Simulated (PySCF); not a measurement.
NICS in isomers of C7H11OP.

Probes without a nucleus sit at each ring's centroid and 1 Å off its mean plane on both sides; NICS is minus the shielding there, NICSzz its component along the normal. Level: GIAO PBE0/pcSseg-1 (PySCF, non-relativistic, gas phase) on the GFN2-xTB geometries, one conformer each. Atom numbers follow the mapped SMILES.

Question: Order these rings by mean NICS(1)zz, lowest (most negative) first (ppm).
A. ring P3–C5–C6–C8–C9 in `[CH2:1]=[CH:2][P@@:3]1(=[O:4])[CH:5]=[C:6]([CH3:7])[CH2:8][CH2:9]1`
B. ring C2–C3–C4–P5–C8–C9 in `[CH3:1][CH:2]1[CH:3]=[CH:4][P:5]([CH2:6][OH:7])[CH:8]=[CH:9]1`
C. ring C3–C4–C5–P7–C8 in `[CH3:1][O:2][c:3]1[cH:4][c:5]([CH3:6])[pH:7][c:8]1[CH3:9]`
D. ring P4–C5–C6–O7–C8–C9 in `[CH:1]#[C:2][CH2:3][P:4]1[CH2:5][CH2:6][O:7][CH2:8][CH2:9]1`
E. ring C5–C6–C7–O8–C9 in `[CH3:1][CH2:2][P:3]([CH3:4])[c:5]1[cH:6][cH:7][o:8][cH:9]1`
F. ring P3–C4–C5–C6–C8–C9 in `[CH2:1]=[CH:2][P:3]1[CH2:4][CH2:5][C:6](=[O:7])[CH2:8][CH2:9]1`

Answer: E (-26.2), C (-7.6), B (-5.3), A (-2.8), F (1.7), D (3.0).

```tsv
SMILES	ring	NICS(0)	NICS(1)	NICS(1)zz	HOMA	rms pucker (Å)	ring atoms with four or more neighbours
CCP(C)c1ccoc1	5-membered ring with O; formal bonds all aromatic	-11.3	-10.1	-26.2	0.46	0.00	0
COc1cc(C)[pH]c1C	5-membered ring with P; bonds drawn aromatic by RDKit's count	-4.7	-4.9	-7.6	0.01	0.04	0
CC1C=CP(CO)C=C1	6-membered ring with P; formal bonds 2 double, 4 single	-2.9	-3.8	-5.3	–	0.23	1
C=C[P@@]1(=O)C=C(C)CC1	5-membered ring with P; formal bonds 1 double, 4 single	-3.0	-3.6	-2.8	–	0.11	3
C=CP1CCC(=O)CC1	6-membered ring with P; formal bonds all single	-0.7	-2.7	1.7	–	0.33	4
C#CCP1CCOCC1	6-membered ring with O and P; formal bonds all single	-3.0	-2.4	3.0	–	0.28	4
```

NICS(0) gives another order. The isotropic NICS(1) gives the same order. HOMA uses Krygowski's 1993 parameters; it is left out where a ring has a four-coordinate atom, a triple bond, no multiple bond or a kind of bond without parameters. NICS(1) and NICS(1)zz are means over the two faces.

Timing: 6 timed runs behind this (PBE0/pcSseg-1 NMR shielding; inputs of 20 atoms) took 26 s to 2 min of wall time each (median 98 s), on one thread of AMD EPYC 9R45 or Arm Neoverse N1 (where recorded). Some hosts were shared, so the times are rough.
